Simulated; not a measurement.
The numbers below are computed, except where a source is named.
Removal energies from the radium ion Ra11+, [Xe] 4f14 5d9, by Delta-SCF beside the eigenvalue of the level emptied. Code: a radial shooting solver on a logarithmic mesh with Libxc functionals. Model: scalar-relativistic Kohn-Sham, r2SCAN, spin-polarised, spherical densities, finite nucleus; meta-GGA in the generalised Kohn-Sham scheme; Fermi nuclear charge, rms radius of each element as measured or else 0.836 A^(1/3) + 0.57 fm. Open shells are filled with parallel spins first.

| removed from | final configuration | Delta-SCF (eV) | -eigenvalue (eV) |
|---|---|---|---|
| 5d | [Xe] 4f14 5d8 | 231.29 | 220.33 |
| 5p | [Kr] 4d10 4f14 5s2 5p5 5d9 | 328.36 | 316.18 |
| 5s | [Kr] 4d10 4f14 5s1 5p6 5d9 | 414.08 | 401.07 |
| 4f | [Xe] 4f13 5d9 | 455.87 | 434.42 |

Timing: 5 timed runs behind this needed 0.18 to 0.19 s of wall time each (median 0.19 s), on one thread (processor not recorded).
